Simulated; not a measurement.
A set of 12 reactions (group exchange), with CCSD(T)/CBS values in kJ/mol:

```tsv
reaction	ΔE
`[SiH3][SiH2][SeH]` + `CC=O` → `CC(=O)[SiH3]` + `[SiH3][SeH]`	27.7
`BN(CC)[SiH2]Cl` + `FC(F)F` → `FC(F)(F)[SiH2]Cl` + `BNCC`	86.9
`[F][Ga]([SiH3])[Cl]` + `C#C` → `C#[C][Ga]([F])[Cl]` + SiH₄	-1.7
`[TeH]B1N[SiH2]1` + SiH₄ → `[SiH3][TeH]` + `B1N[SiH2]1`	0.0
`CC[SiH]([AlH2])S` + `CCC(C)CC` → `CC[C@@H](C)[C@H](C)CC` + `[AlH2][SiH2]S`	42.2
`I[SiH]1CS1` + GeH₄ → `[GeH3][SiH]1CS1` + HI	66.5
`C=CCC(=O)O` + `CCCCCCC` → `C=CCCCCCCCC` + `O=CO`	39.0
`C#[C][AlH][OH]` + `B[SeH]` → `[OH][AlH][BH][SeH]` + `C#C`	78.1
`CB(C)[SiH2]N` + `N[SiH2][GaH2]` → `C[SiH](N)[GaH2]` + `CB[SiH2]N`	2.8
`N[SiH](F)CF` + `C=CSC` → `CS[SiH](N)F` + `C=CCF`	-91.3
`[SiH3]/N=C\[SeH]` + `COCO` → `COC[SeH]` + `O/C=N/[SiH3]`	-37.4
`CC(C)(C)[O][Zn][F]` + `CC(C)S` → `C[CH](S)[Zn][F]` + `COC(C)(C)C`	112.7
```

Gas-phase electronic energies from the program, PBE0-D4/def2-TZVP geometries. CBS: MP2 limit from def2 TZ/QZ plus the TZ coupled-cluster correction, frozen cores. This one scheme is used for every species. Double bonds are as drawn, so ΔE can hold a change between cis and trans. DFT in def2-TZVPP. B3LYP here is the variant with VWN-RPA as its local correlation; programs differ in this. def2 core potentials past Kr. For Ga, Ge, I, Se, Te outer-core shells are correlated without core-valence functions, which leaves a few kJ/mol of doubt a bond. Scalar relativity is left out up to krypton. Each species was taken in one conformer, which may not be the lowest. Close contacts that the SMILES don't draw, and that count in the energies: S···Al 2.51 Å in `CC[SiH]([AlH2])S`.

Task: Give the mean, mean absolute and largest difference (level minus CCSD(T)/CBS, kJ/mol) for: r2SCAN-D4, PBE0-D4, B3LYP-D4, ωB97X-V, ωB97M-V, B2PLYP, PBE0, B3LYP, HF/def2-TZVPP, MP2/def2-TZVPP, SCS-MP2/def2-TZVPP, CCSD(T)/def2-TZVPP, HF/CBS(def2), MP2/CBS(def2). (Estimate.)

Result: The calculation gave: 
```tsv
level	mean	mean absolute	largest
r2SCAN-D4	1.2	4.7	14.9
PBE0-D4	0.0	6.2	-12.7
B3LYP-D4	-0.1	3.8	-12.1
ωB97X-V	-1.6	2.8	-7.3
ωB97M-V	-1.3	4.0	-9.7
B2PLYP	0.8	3.8	9.4
PBE0	0.5	7.8	13.6
B3LYP	0.6	7.2	17.7
HF/def2-TZVPP	0.8	9.9	27.1
MP2/def2-TZVPP	0.9	4.8	-14.1
SCS-MP2/def2-TZVPP	0.3	4.3	-15.7
CCSD(T)/def2-TZVPP	-0.6	2.8	-8.4
HF/CBS(def2)	1.2	10.6	27.3
MP2/CBS(def2)	1.5	4.1	10.9
```

The largest T1 diagnostic in the set is 0.016, for `O=CO` (customary mark 0.02).

CCSD(T)/CBS is a level of theory with its own doubt, and the functionals carry their triple-zeta basis error, so these figures describe this set and don't rank the functionals.

Wall-clock times of runs on species here (2 to 30 atoms): PBE0-D4/def2-TZVPP single point (46 runs), 0.35 to 12 s each on 2 to 6 threads, plus one NVIDIA H100 GPU for 7 of the runs; wB97X-V/def2-TZVPP single point (46 runs), 0.85 to 20 s each on 2 to 6 threads, plus one NVIDIA H100 GPU for 7 of the runs; wB97M-V/def2-TZVPP single point (46 runs), 1.1 to 31 s each on 2 to 6 threads, plus one NVIDIA H100 GPU for 7 of the runs; PBE0-D4/def2-TZVP vibrational analysis (33 runs), 3.6 s to 4.9 min each on 2 to 4 threads, plus one NVIDIA H100 GPU for one of the runs. They ran on various AMD EPYC, Arm Neoverse and Intel Xeon processors (where recorded). Some hosts and some GPUs were shared with other jobs. The program was a development build.
